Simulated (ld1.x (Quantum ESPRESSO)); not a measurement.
## How hard is this Es TM potential?

Es (Z = 99), norm-conserving Troullier–Martins (Kleinman–Bylander form), made with ld1.x (Quantum ESPRESSO) 7.5 (PBE, scalar-relativistic). Core [Rn], reference 5f11 6d0 7s1.5 7p0.5. Waves: 7p (bound): rc 3.65 bohr; 6d (bound, empty): rc 2.50 bohr; 5f (bound): rc 1.25 bohr; 7s (bound): rc 2.50 bohr. Local part: the s channel. Core correction: none.

The pseudo-atom Hamiltonian at the reference potential is diagonalised in spherical Bessel functions j_l(qr) that vanish at 20 bohr, with q² up to the cutoff. All-electron valence levels (Ry): 7p -0.0943, 6d -0.0943, 5f -0.4045, 7s -0.3391.

Question: How do the lowest levels (Ry) of each channel move with the cutoff, and are there ghosts?

Answer:

| cutoff (Ry) | p #1 | d #1 | d #2 | f #1 | s #1 | Σ f·Δε (mRy) |
| --- | --- | --- | --- | --- | --- | --- |
| 8 | -0.0942 | -0.0804 | 0.0370 | 0.0748 | -0.3305 | 5286.0 |
| 18 | -0.0942 | -0.0942 | 0.0349 | 0.0748 | -0.3378 | 5274.9 |
| 30 | -0.0942 | -0.0943 | 0.0349 | 0.0748 | -0.3388 | 5273.3 |
| 50 | -0.0942 | -0.0943 | 0.0349 | 0.0748 | -0.3391 | 5272.8 |
| 80 | -0.0942 | -0.0943 | 0.0349 | 0.0549 | -0.3391 | 5054.4 |
| 120 | -0.0942 | -0.0943 | 0.0349 | -0.3751 | -0.3391 | 324.0 |
| 180 | -0.0942 | -0.0943 | 0.0349 | -0.4044 | -0.3391 | 1.6 |
| 300 | -0.0942 | -0.0943 | 0.0349 | -0.4045 | -0.3391 | 0.2 |
| 400 | -0.0942 | -0.0943 | 0.0349 | -0.4045 | -0.3391 | 0.0 |

Result: no extra level below or beside the all-electron valence levels (p, d, f, s tested); 10 mRy is reached at 160 Ry and 1 mRy at 230 Ry.

1 of 7 tests not solved or not reliable.

Run time: the run behind this needed 2.7 s of wall time on one thread (processor not recorded).
